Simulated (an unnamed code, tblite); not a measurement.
Removing and adding an electron: Cu(NCMe)F (C2H3CuFN). Charge 0, multiplicity 1. Geometry: PBE-D4/def2-SVP. The unnamed code, gas phase; energy differences of separate SCF runs; the oxidised species was run as a doublet alone; the reduced species was run as a doublet alone.

```xyz
8

Cu    0.240    1.864    1.976
N     0.082    0.641    0.682
C    -0.021   -0.161   -0.170
C    -0.148   -1.152   -1.221
H     0.845   -1.388   -1.654
H    -0.805   -0.776   -2.032
H    -0.587   -2.089   -0.821
F     0.394    3.061    3.240
```

The xTB rows come from tblite.

```tsv
level	−HOMO (eV)	vertical IE (eV)	−LUMO (eV)	vertical EA (eV)	HOMO–LUMO gap (eV)	IE − EA (eV)
GFN1-xTB	10.13	13.23	7.85	4.39	2.28	8.84
GFN2-xTB	9.35	13.32	7.36	3.59	1.98	9.73
PBE-D4/def2-TZVP	5.45	9.12	1.90	–	3.55	–
PBE0-D4/def2-TZVP	6.67	8.76	0.99	–	5.68	–
```

**Question.** Estimate the rows for PBE-D4/def2-TZVPD, r2SCAN-D4/def2-TZVP, r2SCAN-D4/def2-TZVPD, PBE0-D4/def2-TZVPD.

**Answer.** 
```csv
level,−HOMO (eV),vertical IE (eV),−LUMO (eV),vertical EA (eV),HOMO–LUMO gap (eV),IE − EA (eV),remarks
PBE-D4/def2-TZVPD,5.50,–,1.97,-0.23,3.53,–,HOMO above zero (-1 doublet)
r2SCAN-D4/def2-TZVP,5.46,8.92,1.70,–,3.76,–,–
r2SCAN-D4/def2-TZVPD,5.50,–,1.76,-0.33,3.74,–,HOMO above zero (-1 doublet)
PBE0-D4/def2-TZVPD,6.71,–,1.07,-0.28,5.64,–,HOMO above zero (-1 doublet)
```

   A HOMO above zero means that the electron is unbound at that level or that self-interaction error raises the level; the energy of removing that electron tells which. Raw xTB energy differences between charge states are shifted by several eV; the methods need an empirical correction for them. A negative affinity means that the extra electron isn't bound; its size then hangs on the basis.

Run times (inputs of 8 atoms; wall time) on Arm Neoverse V2, for example: PBE-D4/def2-TZVPD single point in the unnamed code (2 runs), 2 to 12 s each on 4 threads; PBE0-D4/def2-TZVPD single point in the unnamed code (2 runs), 2.8 to 16 s each on 4 threads; r2SCAN-D4/def2-TZVPD single point in the unnamed code (2 runs), 4 to 28 s each on 4 threads. The hosts were shared, and the unnamed code was a development build.
